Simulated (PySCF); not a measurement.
Cl$_{5}$W, doublet, geometry from GFN2-xTB (such geometries of metal compounds can be far from the true shape) (core potentials on W).

Input for PySCF:
```python
from pyscf import gto, scf

mol = gto.M(
    atom='''
W    -0.000000    0.000000   -0.000000
Cl    1.845527   -0.408177   -1.167973
Cl    0.962335   -0.981487    1.863601
Cl   -0.962335    0.981487   -1.863601
Cl   -1.635958   -1.502506    0.053472
Cl   -0.209570    1.910682    1.114501
''',
    basis='def2-svp',
    ecp={'W': 'def2-svp'},
    charge=0,
    spin=1,
    verbose=4,
)

mf = scf.UHF(mol)
mf = mf.density_fit(auxbasis='def2-universal-jkfit')
mf.kernel()
```

Q: What does this run give for the total energy, HOMO energy, dipole moment, nuclear repulsion energy, <S^2>, Mulliken (on the basis functions themselves) charges in atom order?

A: 
```json
{
  "total_energy": "-2363.3344 Eh",
  "HOMO energy": "-11.30 eV",
  "dipole_moment": "0.42 D",
  "nuclear_repulsion_energy": "716.9872 Eh",
  "<S^2>": "0.763",
  "Mulliken (on the basis functions themselves) charges in atom order": "W1 1.31, Cl2 -0.20, Cl3 -0.35, Cl4 -0.35, Cl5 -0.21, Cl6 -0.19"
}
```

These values belong to the state on which the SCF converged, which isn't shown to be the lowest.
